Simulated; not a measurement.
Reactions of `[CH3][Al]([F])[BH]O`.

Gas-phase electronic energies from the program, PBE0-D4/def2-TZVP geometries. CCSD(T)/CBS adds triple-zeta CCSD(T) − MP2 to the extrapolated MP2 energy (def2 sets, frozen cores). This one scheme is used for every species, atoms too. DFT in def2-TZVPP. B3LYP here is the variant with VWN-RPA as its local correlation; programs differ in this. Open shells (•) are unrestricted, without spin–orbit coupling. Spin–orbit coupling would lower the free atoms: a little for Al, B, C, F, O. For Ge outer-core shells are correlated without core-valence functions, so the limit isn't a true one: a few kJ/mol of doubt a bond, and 10 to 20 or more in all where bonds break to atoms. Scalar relativity is left out up to krypton. One conformer a species, not always the lowest.

```json
{"reaction": "`[CH3][Al]([F])[BH]O` + CH₃SH → `C[S][Al]([CH3])[F]` + `BO`", "CCSD(T)/CBS(def2) (kJ/mol)": "-149"}
{"reaction": "`[CH3][Al]([F])[BH]O` + H₂ → `O[BH][AlH][F]` + CH₄", "CCSD(T)/CBS(def2) (kJ/mol)": "-20"}
{"reaction": "`[CH3][Al]([F])[BH]O` + SiH₄ → `[CH3][Al]([SiH3])[BH]O` + H–F", "CCSD(T)/CBS(def2) (kJ/mol)": "192"}
{"reaction": "`[CH3][Al]([F])[BH]O` → Al• + B• + C• + F• + 5 H• + O•", "CCSD(T)/CBS(def2) (kJ/mol)": "3790"}
{"reaction": "`[CH3][Al]([F])[BH]O` + `[OH][GeH3]` → `[CH3][Al]([F])[O][GeH3]` + `BO`", "CCSD(T)/CBS(def2) (kJ/mol)": "-199"}
{"reaction": "`[CH3][Al]([F])[BH]O` + `C#CCO` → `C#CBO` + `[CH3][Al]([F])[CH2]O`", "CCSD(T)/CBS(def2) (kJ/mol)": "?"}
{"reaction": "`[CH3][Al]([F])[BH]O` + CH₃NH₂ → `C[NH][Al]([CH3])[F]` + `BO`", "CCSD(T)/CBS(def2) (kJ/mol)": "?"}
{"reaction": "`[CH3][Al]([F])[BH]O` + `[CH2]1[AlH][SiH2]1` → `[CH3][Al]1[CH2][SiH2]1` + `O[BH][AlH][F]`", "CCSD(T)/CBS(def2) (kJ/mol)": "0"}
{"reaction": "`[CH3][Al]([F])[BH]O` + `CO[SiH2][SiH3]` → `OBO[SiH2][SiH3]` + `[CH3][Al]([CH3])[F]`", "CCSD(T)/CBS(def2) (kJ/mol)": "-280"}
{"reaction": "`[CH3][Al]([F])[BH]O` + `COC(C)S` → `C[O][Al]([CH3])[F]` + `CC(S)BO`", "CCSD(T)/CBS(def2) (kJ/mol)": "?"}
```

Problem. Fill in the missing values. (An estimate is asked.)

Solution. Computed: `[CH3][Al]([F])[BH]O` + `C#CCO` → `C#CBO` + `[CH3][Al]([F])[CH2]O`: -86.2 kJ/mol; `[CH3][Al]([F])[BH]O` + CH₃NH₂ → `C[NH][Al]([CH3])[F]` + `BO`: -133.8 kJ/mol; `[CH3][Al]([F])[BH]O` + `COC(C)S` → `C[O][Al]([CH3])[F]` + `CC(S)BO`: -234.8 kJ/mol.

Largest T1 diagnostic: 0.018, for Al•.

Wall-clock times of runs on species here (2 to 13 atoms): PBE0-D4/def2-TZVPP single point (25 runs), 0.05 to 4.8 s each; PBE0-D4/def2-TZVP relaxation (25 runs), 0.15 s to 3.3 min each; CCSD(T)/def2-TZVPP single point (25 runs), 0.1 s to 8.8 min each; PBE0-D4/def2-TZVP vibrational analysis (22 runs), 0.15 s to 4.4 min each. They ran on 2 to 4 threads of various AMD EPYC, Arm Neoverse and Intel Xeon processors (where recorded). Some hosts were shared with other jobs. The program was a development build.
